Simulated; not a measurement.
The numbers below are computed, except where a source is named.
Q: Successive ionisation energies (eV) of one element, from differences of total energies of ions in their ground configurations, starting at charge 0: 9.460, 17.414, 26.073, 39.900, 50.541, 75.048, 87.717, 131.14, 151.00, 171.45, 192.47, 214.01, 236.06. Code: a radial shooting solver on a logarithmic mesh with Libxc functionals. Model: Dirac Kohn-Sham, PBE, spin-unpolarised, spherical densities, finite nucleus; open shells fill j = l - 1/2 first; Fermi nuclear charge, rms radius 5.5391 fm. Which element is it?

A: Astatine (Z = 85). The first species listed is At in [Hg] 6p5, the last At12+ in [Xe] 4f14 5d5.

Time and hardware: 14 timed runs behind this needed 0.18 to 5.2 s of wall time each (median 0.21 s), on one thread (processor not recorded).
